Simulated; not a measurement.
An input meant for B₂O₃ (charge 0, triplet).

```yaml
crystal:
  periodic: [false, false, false]
  atoms:
    - {symbol: B, position_ang: [1.173719, -0.599127, -0.026037]}
    - {symbol: B, position_ang: [-1.174423, 0.597923, 0.021591]}
    - {symbol: O, position_ang: [-2.258415, 1.155270, 0.058876]}
    - {symbol: O, position_ang: [-0.003074, -0.005159, -0.021846]}
    - {symbol: O, position_ang: [2.262183, -1.148917, -0.032593]}
basis:
  gaussian: {orbitals: x2c-TZVPPall, final_grid: {core_spheres: 1, valence_spheres: 1, degree: 3}}
magnetization: {spin_polarized: true, initial_magnetization: 2}
hamiltonian: {xc: {name: wB97M-V}}
scf: {lower_state_search: light}
```

```sh
$ dft run in.yaml --threads 4 --pin off --events-out ev --progress --plain --max-ram 3916MiB
```

Shortened log:

```
Functional definition: wB97M-V
793 factors; their error is unknown
173 factors; integrals over basis functions are off by at most 2.6e-5 eV
mean field evaluation 1: about -7489.1318 eV, gradient 4.3e1 eV
mean field evaluation 2: about -7487.3587 eV, gradient 5.2e1 eV
mean field evaluation 4: about -7495.7283 eV, gradient 3.2e0 eV
mean field evaluation 8: about -7546.0015 eV, gradient 8.5e1 eV
mean field evaluation 16: about -7576.3503 eV, gradient 5.7e-1 eV
a density is far from that of the atoms, so the factors are made again for it
1362 factors; integrals over basis functions are off by at most 5.8e-5 eV
223 factors; integrals over basis functions are off by at most 9.9e-6 eV
mean field evaluation 32: about -7492.7818 eV, gradient 2.9e1 eV
mean field -7577.17677873 eV, -278.4561106235 hartree, gradient 2.2e-5 eV, S^2 2.008833; 0 other end points of the search recorded, 0 dependent functions left out
reference -7577.17684689 eV, -278.4561131284 hartree; 18, 16 occupied and 137, 139 virtual orbitals, 1362 factors
Total energy: -7577.17684689 eV, -278.4561131284 hartree
Relativity: scalar
```

In this input the integration grid is far too coarse. Self-consistency was reached. The result belongs to that input, not to the species as meant.

DK, ANO-RCC and x2c sets are all-electron and run with scalar relativity unless a key says otherwise.

Run time: the run behind this (5 atoms in its input) needed 17 s on 4 threads of Arm Neoverse V2. The host was shared with other jobs. The program was a development build.
